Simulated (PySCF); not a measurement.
## A series of related molecules

Computed with GIAO BHandHLYP/pcSseg-1 magnetisability, rotational g tensor and spin-rotation constants, non-relativistic, gas phase (PySCF). Geometry: GFN2-xTB.

Each molecule in one low-energy conformer. The parent is Cc1ccnnn1.

(1) Order by isotropic susceptibility, lowest first.
A. N#Cc1ccnnn1
B. Cc1ccnnn1
C. C=Cc1cc(C)nnn1
D. Cc1cc(C#N)nnn1
E. Cc1cc(C)nnn1
F. Cc1cc(C=O)nnn1
G. CC(=O)c1ccnnn1

## Answers

(1) C (-64), E (-62), D (-60), G (-57), F (-55), B (-50), A (-48).

All values:
```csv
molecule,change,"χ, cgs (10⁻⁶ cm³/mol)",magnetisability anisotropy (10⁻³⁰ J/T²)
Cc1ccnnn1,base,-49.6,1058
C=Cc1cc(C)nnn1,H replaced by vinyl,-64.2,1160
Cc1cc(C=O)nnn1,H replaced by CHO,-55.5,1319
Cc1cc(C)nnn1,H replaced by CH3,-61.8,1031
CC(=O)c1ccnnn1,CH3 replaced by COCH3,-56.6,1343
Cc1cc(C#N)nnn1,H replaced by CN,-60.1,989
N#Cc1ccnnn1,CH3 replaced by CN,-47.9,1025
COc1cc(C)nnn1,H replaced by OCH3,-67.7,975
```

Timing: 8 timed runs behind this (inputs of 10 to 16 atoms) needed 11 to 57 s of wall time each (median 22 s), on one thread of various Arm Neoverse processors. The hosts were shared with other jobs, which can slow a run.
